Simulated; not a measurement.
Reactions of CH8GeOSi (`[OH][GeH2][CH2][SiH3]`).

Computed with an electronic-structure code on PBE0-D4/def2-TZVP structures; ΔE is electronic, products minus reactants. CBS: MP2 limit from def2 TZ/QZ plus the TZ coupled-cluster correction, frozen cores. This one scheme is used for every species. DFT in def2-TZVPP. For As, Ge outer-core shells are correlated without core-valence functions, which leaves a few kJ/mol of doubt a bond. Scalar relativity is left out up to krypton. Each species was taken in one conformer, which may not be the lowest.

```
                                                                      reaction  CCSD(T)/CBS(def2) (kcal/mol)
`[OH][GeH2][CH2][SiH3]` + `OC(F)(F)Cl` → `[OH][GeH2][OH]` + `FC(F)(Cl)C[SiH3]`                         -12.7
                   `[OH][GeH2][CH2][SiH3]` + H–F → `[OH][GeH2][F]` + `C[SiH3]`                         -17.0
           `[OH][GeH2][CH2][SiH3]` + `BC#C` → `[BH2][GeH2][OH]` + `C#CC[SiH3]`                          21.4
               `[OH][GeH2][CH2][SiH3]` + `C#C` → `C#[C][GeH2][OH]` + `C[SiH3]`                             ?
    `[OH][GeH2][CH2][SiH3]` + `[OH][AlH2]` → `[AlH2][O]C[SiH3]` + `[OH][GeH3]`                             ?
                 `[OH][GeH2][CH2][SiH3]` + `SS` → `[OH][GeH2][S]S` + `C[SiH3]`                         -14.0
`[OH][GeH2][CH2][SiH3]` + `[SiH3][AsH2]` → `[SiH3]C[AsH][SiH3]` + `[OH][GeH3]`                           8.0
                `[OH][GeH2][CH2][SiH3]` + CH₃SH → `C[S][GeH2][OH]` + `C[SiH3]`                         -12.7
```

Question: Fill in the missing values. (An estimate is asked.)

Answer: the program gave: `[OH][GeH2][CH2][SiH3]` + `C#C` → `C#[C][GeH2][OH]` + `C[SiH3]`: -4.3 kcal/mol; `[OH][GeH2][CH2][SiH3]` + `[OH][AlH2]` → `[AlH2][O]C[SiH3]` + `[OH][GeH3]`: +29.3 kcal/mol.

Largest T1 diagnostic: 0.014, for `BC#C`.

Wall-clock times of runs on species here (2 to 13 atoms): PBE0-D4/def2-TZVPP single point (21 runs), 0.15 to 6 s each; PBE0-D4/def2-TZVP vibrational analysis (16 runs), 1.2 s to 3.6 min each. They ran on 2 to 4 threads of various AMD EPYC, Arm Neoverse and Intel Xeon processors (where recorded). Some hosts were shared, so the times are rough. The program was a development build.
